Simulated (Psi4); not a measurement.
Nuclear repulsion and electron count by hand

System: H$_{2}$Se, charge -1, doublet, at the geometry of the source list (a state made from the parent by changing its charge; the spin is typed, not shown lowest) (a gas-phase anion, which may not be bound at this level). Level: B3LYP/STO-3G (Psi4 1.11). Sums are taken with unrounded values, so a last digit can differ.

Coordinates (Å):

```
atom         x         y        z
----  --------  --------  -------
Se1   -0.00260   0.66900  0.00000
H2    -1.03130  -0.33780  0.00000
H3     1.03390  -0.33120  0.00000
```

Q: Work out the nuclear repulsion energy and the numbers of alpha and beta electrons.

A: In atomic units each pair adds Z_i Z_j / r_ij, with r in bohr (1 bohr = 0.529177 Å).
| pair | r (Å) | r (bohr) | Z_i Z_j | term (Eh) |
|---|---|---|---|---|
| Se1-H2 | 1.4394 | 2.7201 | 34 | 12.4997 |
| Se1-H3 | 1.4404 | 2.7219 | 34 | 12.4911 |
| H2-H3 | 2.0652 | 3.9027 | 1 | 0.2562 |
The sum is 25.2470 Eh; Psi4 gives 25.2470 Eh. The atomic numbers add up to 36, so at charge -1 there are 37 electrons; multiplicity 2 means 1 unpaired, so 19 alpha and 18 beta.
